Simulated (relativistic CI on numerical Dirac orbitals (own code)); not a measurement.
# Line list: Electric-dipole lines, Ra⁸⁴⁺

Method of calculation: Dirac-Coulomb-Breit CI, KLI orbitals optimised for each configuration, QED by a radiative potential, unscaled Slater integrals (own radial code, finite nucleus).

Configurations in the expansion (outside the closed core 1s2): 2s², 2s2p, 2p², 2p3s, 2p3p, 2s3s, 2s3p, 2s3d, 2s4s, 2s4p, 2s4d, 2s4f, 3s², 3s3p, 3p². Levels of other configurations are missing.

```
λ vac (Å)           Lower           Upper   A (s⁻¹)  E lower (eV)  E upper (eV)
   0.5527   2s2p ³P°1 [3]   2s4d ³D2 [42]  1.23e+15         279.6       22710.6
   0.6441   2s2p ³P°2 [5]   2s4d ³D3 [43]  1.12e+15        3565.1       22815.1
   0.6477   2s2p ¹P°1 [6]   2s4d ¹D2 [44]  1.02e+15        3680.0       22822.4
   0.6983   2s2p ³P°2 [5]   2p3p ³D3 [31]  9.01e+14        3565.1       21319.1
   0.7001     2s² ¹S0 [1]  2s3p ¹P°1 [20]  1.22e+15           0.0       17709.6
   0.7008   2s2p ³P°1 [3]   2p3p ³D2 [23]  6.64e+14         279.6       17972.6
   0.7085   2s2p ³P°0 [2]   2s3d ³D1 [21]  2.28e+15         240.3       17740.2
   0.7099   2s2p ³P°1 [3]   2s3d ³D2 [22]  3.50e+15         279.6       17745.7
   0.7101   2s2p ³P°1 [3]   2s3d ³D1 [21]  1.07e+15         279.6       17740.2
   0.7385   2s2p ³P°2 [5]   2p3p ³D2 [30]  8.31e+14        3565.1       20353.1
   0.7385   2s2p ³P°2 [5]   2p3p ³P1 [29]  1.37e+15        3565.1       20352.6
   0.7415   2s2p ³P°0 [2]   2p3p ³D1 [17]  6.18e+14         240.3       16961.0
   0.7418     2s² ¹S0 [1]  2s3p ³P°1 [13]  1.08e+15           0.0       16713.8
   0.7433   2s2p ³P°1 [3]   2p3p ³D1 [17]  1.14e+15         279.6       16961.0
   0.7436   2s2p ¹P°1 [6]   2p3p ³D2 [30]  8.26e+14        3680.0       20353.1
   0.8595   2s2p ³P°2 [5]   2s3d ³D3 [25]  3.43e+15        3565.1       17989.7
   0.8648   2s2p ¹P°1 [6]   2s3d ¹D2 [26]  2.68e+15        3680.0       18016.4
   0.8675   2s2p ¹P°1 [6]   2p3p ³D2 [23]  4.09e+14        3680.0       17972.6
   0.8743   2s2p ³P°2 [5]   2s3d ³D2 [22]  5.63e+14        3565.1       17745.7
   0.9507   2s2p ³P°2 [5]   2s3s ³S1 [11]  5.12e+14        3565.1       16606.4
   2.0371   2s3s ³S1 [11]  2s4p ³P°2 [39]  9.90e+13       16606.4       22692.8
   2.0675  2s3p ³P°1 [13]   2s4d ³D2 [42]  2.76e+14       16713.8       22710.6
   2.0688  2s3p ³P°0 [14]   2s4d ³D1 [41]  1.86e+14       16715.5       22708.5
   2.4242  2s3p ³P°2 [19]   2s4d ³D3 [43]  3.63e+14       17700.6       22815.1
   2.4250  2s3p ¹P°1 [20]   2s4d ¹D2 [44]  3.29e+14       17709.6       22822.4
   2.4381   2s3d ³D1 [21]  2s4f ³F°2 [46]  6.36e+14       17740.2       22825.5
   2.4410   2s3d ³D2 [22]  2s4f ³F°3 [45]  7.01e+14       17745.7       22824.9
   2.5279   2p3p ³D2 [23]  2s4f ¹F°3 [48]  9.44e+13       17972.6       22877.2
   2.5377   2s3d ³D3 [25]  2s4f ³F°4 [47]  7.21e+14       17989.7       22875.3
   2.5507   2s3d ¹D2 [26]  2s4f ¹F°3 [48]  5.89e+14       18016.4       22877.2
   3.3445   2s2p ³P°2 [5]     2p² ³P2 [9]  5.48e+13        3565.1        7272.1
   3.3619   2s2p ³P°0 [2]     2p² ³P1 [7]  3.64e+13         240.3        3928.2
   3.3691     2s² ¹S0 [1]   2s2p ¹P°1 [6]  7.13e+13           0.0        3680.0
   3.3823   2s2p ³P°1 [3]     2p² ¹D2 [8]  5.19e+13         279.6        3945.4
   3.3946   2s3s ³S1 [11]  2p3s ³P°2 [27]  5.17e+13       16606.4       20258.9
   3.4068  2s3p ³P°1 [13]   2p3p ³D2 [30]  5.21e+13       16713.8       20353.1
   3.4264  2s3p ³P°2 [19]   2p3p ³D3 [31]  5.17e+13       17700.6       21319.1
   3.4516   2s2p ¹P°1 [6]     2p² ³P2 [9]  5.05e+13        3680.0        7272.1
   11.331   2s3s ³S1 [11]  2s3p ³P°2 [19]  8.72e+12       16606.4       17700.6
   11.566  2p3s ³P°1 [16]   2p3p ³D2 [23]  7.10e+12       16900.6       17972.6
   11.694  2p3s ³P°2 [27]   2p3p ³D3 [31]  8.07e+12       20258.9       21319.1
   11.740   2s3s ¹S0 [12]  2s3p ¹P°1 [20]  5.26e+12       16653.6       17709.6
   12.015  2s3p ³P°1 [13]   2s3d ³D2 [22]  4.88e+12       16713.8       17745.7
   27.402   2s4s ³S1 [35]  2s4p ³P°2 [39]  2.13e+12       22240.3       22692.8
   28.937  2s4p ³P°1 [37]   2s4d ³D2 [42]  1.53e+12       22282.2       22710.6
```

Terms are leading LS components. Brackets give the number of a level in order of energy, since labels repeat. The list gives strong lines, with weight on those to low levels, without lines whose two gauges differ by over a factor of 2.5, among the lowest 48 of 58 levels, so that lines to higher ones, which can be the strongest, are missing. Levels whose partners in the same complex of configurations lie outside the list can be far off, and so can their lines. Rates are taken at the computed energies, electric ones in the length gauge.

At this charge energies of transitions that change n are usually good to better than 1 %, and those within a shell (Δn = 0) to a few per cent.

LS names give the leading component of a level, which can be under half, so a name can repeat, a term be missing and a line seem to break the LS rules.

Timing: the run behind this took 1 s (wall time) on one thread (processor not recorded).
